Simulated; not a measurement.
Polarisability of the sulfur ion S+, [Ne] 3s2 3p3, at imaginary frequency. Method: non-relativistic Kohn-Sham, LDA (Slater exchange, Perdew-Wang correlation), spin-polarised, spherical densities, point nucleus; open shells are filled with parallel spins first; computed with a radial shooting solver on a logarithmic mesh with Libxc functionals. Response by self-consistent Sternheimer equations with the Hartree and adiabatic LDA kernel.

| w (hartree) | alpha1(iw) (bohr^3) |
|---|---|
| 0.00266 | 11.01 |
| 0.0143 | 11.01 |
| 0.0360 | 10.97 |
| 0.0697 | 10.85 |
| 0.118 | 10.56 |
| 0.186 | 9.963 |
| 0.280 | 8.905 |
| 0.413 | 7.321 |
| 0.605 | 5.371 |
| 0.892 | 3.443 |
| 1.35 | 1.918 |
| 2.12 | 0.9333 |
| 3.59 | 0.3975 |
| 6.94 | 0.1429 |
| 17.5 | 0.03293 |

Static values: alpha1 = 11.01 bohr^3 (1.632 angstrom^3; uncoupled 17.66). C6 = 54.22, triple-dipole C9 = 440.0 atomic units. One-pole (London) frequency 4 C6 / (3 alpha1^2) = 0.596 hartree, against 0.657 for minus the highest occupied eigenvalue. The dipole shielding factor is 0.938, as the force sum rule N/Z = 0.938 demands.

Cost: the calculation behind this took 0.35 s (wall time) on one thread (processor not recorded).
